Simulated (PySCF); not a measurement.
Screening by computed properties: pick the candidate that meets the target.

All species are isolated and taken at one optimised geometry, non-relativistic unless stated; the electronic structure was computed with PySCF and density fitting.

The conformers computed, where there is a choice (atom-mapped SMILES and torsion angles):
- `[CH:1]#[C:2][C:3]1([Si@@H:4]([F:5])[NH:6][SiH3:7])[CH2:8][CH2:9]1`: C2–C3–Si4–F5 164°, C3–Si4–N6–Si7 50°
- `[CH2:1]=[CH:2][CH2:3][SiH2:4][CH2:5][C:6]([F:7])=[C:8]([F:9])[F:10]`: C1–C2–C3–Si4 -105°, C2–C3–Si4–C5 60°, C3–Si4–C5–C6 69°, Si4–C5–C6–F7 -78°
- `[CH3:1][S:2][C:3](=[C:4]=[S:5])[SiH2:6][C:7](=[O:8])[OH:9]`: C1–S2–C3–C4 6°, S2–C3–Si6–C7 178°, C3–Si6–C7–O8 130°, H–O9–C7–Si6 180°
- `[N:1]#[C:2][C@H:3]([SiH3:4])[SiH2:5]/[CH:6]=[CH:7]\[CH2:8][F:9]`: C2–C3–Si5–C6 -54°, C3–Si5–C6–C7 -74°, C6–C7–C8–F9 6°
- `[CH:1]#[C:2][SiH2:3][S:4][Si@@H:5]([CH3:6])[CH2:7][O:8][SiH3:9]`: C2–Si3–S4–Si5 -164°, Si3–S4–Si5–C6 -165°, S4–Si5–C7–O8 59°, Si5–C7–O8–Si9 160°

Question: Wanted: HOMO energy between -7.7 eV and -7.2 eV (PBE0/pcSseg-1) and dipole moment below 2.1 D (PBE0/pcSseg-1), at GFN2-xTB geometries. Which candidate meets both?
A. `N#C[C@H]([SiH3])[SiH2]/C=C\CF`
B. `CSC(=C=S)[SiH2]C(=O)O`
C. `C#C[SiH2]S[Si@@H](C)CO[SiH3]`
D. `C=CC[SiH2]CC(F)=C(F)F`
E. `[SiH3]N[Si@@H](C1(CC1)C#C)F`

Answer: E. Computed values:
```csv
species,HOMO energy,dipole moment
N#C[C@H]([SiH3])[SiH2]/C=C\CF,-7.99 eV,4.40 D
[SiH3]N[Si@@H](C1(CC1)C#C)F,-7.34 eV,0.95 D
C#C[SiH2]S[Si@@H](C)CO[SiH3],-7.10 eV,2.51 D
C=CC[SiH2]CC(F)=C(F)F,-6.93 eV,2.02 D
CSC(=C=S)[SiH2]C(=O)O,-5.99 eV,2.20 D
```

Timing: 5 timed runs behind this (PBE0/pcSseg-1 NMR shielding; inputs of 15 to 21 atoms) took 47 s to 1.7 min of wall time each (median 83 s), on one thread of Arm Neoverse N1 or Arm Neoverse V2. The hosts were shared, so the times are rough.
